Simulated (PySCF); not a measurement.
C5H12P2Se.
Structure used (PBE0-D3(BJ)/def2-SVP), in Å, numbered top down from 1:
```
atom  x, y, z in Å
C1    -2.5539   -0.1193   -0.7383
P2    -1.0914    0.3156    0.2496
Se3   -1.5214    1.0634    2.1681
C4    -0.1192    1.4721   -0.7971
C5     1.2574    1.7356   -0.1929
P6     2.3227    0.2023   -0.2808
C7     1.3321   -0.9060    0.8520
C8    -0.0457   -1.1958    0.2613
H9    -2.2695   -0.4968   -1.7326
H10   -3.1228   -0.8850   -0.1923
H11   -3.1856    0.7742   -0.8382
H12   -0.0400    1.0394   -1.8106
H13   -0.7086    2.4003   -0.8663
H14    1.7702    2.5277   -0.7614
H15    1.1380    2.0869    0.8450
H16    3.3057    0.6063    0.6722
H17    1.2111   -0.4576    1.8517
H18    1.8939   -1.8465    0.9688
H19   -0.5862   -1.9438    0.8629
H20    0.0296   -1.5751   -0.7736
```

Probes without a nucleus sit at each ring's centroid and 1 Å off its mean plane on both sides; NICS is minus the shielding there, NICSzz its component along the normal. Level: GIAO PBE0/pcSseg-1 (PySCF, non-relativistic, gas phase) on the PBE0-D3(BJ)/def2-SVP geometry, one conformer. Spin–orbit coupling is left out although an atom past zinc is present.

Ring bond lengths (Å), with Mayer bond orders in brackets: P2–C4 1.838 (0.90), C4–C5 1.526 (1.03), C5–P6 1.869 (0.96), P6–C7 1.869 (0.96), C7–C8 1.527 (1.03), C8–P2 1.838 (0.90).

What do the NICS probes read (ppm)?

| ring | type | NICS(0) | NICS(1), two faces | NICS(1)zz, two faces | rms pucker (Å) | centre to ring atoms, mean (Å) |
| --- | --- | --- | --- | --- | --- | --- |
| P2–C4–C5–P6–C7–C8 | 6-membered ring with 2 P; formal bonds all single | -3.7 | -3.0 / -2.7 | 3.3 / 5.3 | 0.31 | 1.66 |

What can be read from them?

- P2–C4–C5–P6–C7–C8: mean NICS(1)zz 4.3 ppm, deshielded. P2, C4, C5, C7, C8 have four or more neighbours, and the NICS criterion for π rings isn't applied.

What is the mean of the two in-plane components of NICS at the second NICS(1) probe listed for ring P2–C4–C5–P6–C7–C8, 1 Å off the ring?

The isotropic value is a third of the trace: (3 × -2.7 − (5.3))/2 = -6.7 ppm.

Give the inner angles of the rings and the Hirshfeld charges of the ring atoms.

- P2–C4–C5–P6–C7–C8: P2 102.7° (+0.336 e), C4 111.1° (-0.110 e), C5 110.7° (-0.114 e), P6 99.0° (+0.101 e), C7 110.9° (-0.114 e), C8 111.1° (-0.110 e); sum 645.5° against 720° for a flat convex ring.

How do the values depend on the level or the medium?

```csv
level,"NICS(0), P2–C4–C5–P6–C7–C8","mean NICS(1)zz, P2–C4–C5–P6–C7–C8"
"PBE0/pcSseg-1, gas",-3.7,4.3
"wB97X-D/pcSseg-1, gas",-3.7,4.3
"PBE0/pcSseg-1, IEF-PCM chloroform",-3.5,4.3
```

The geometry is the same throughout; the continuum's cavity takes Bondi-type radii × 1.2.

Wall times with 20 atoms in the input: PBE0/pcSseg-1 NMR shielding (2 runs), 65 to 73 s each; wB97X-D/pcSseg-1 NMR shielding, 79 s. They ran on one thread of Arm Neoverse V1. This isn't a like-for-like benchmark. The hosts were shared, so the times are rough.
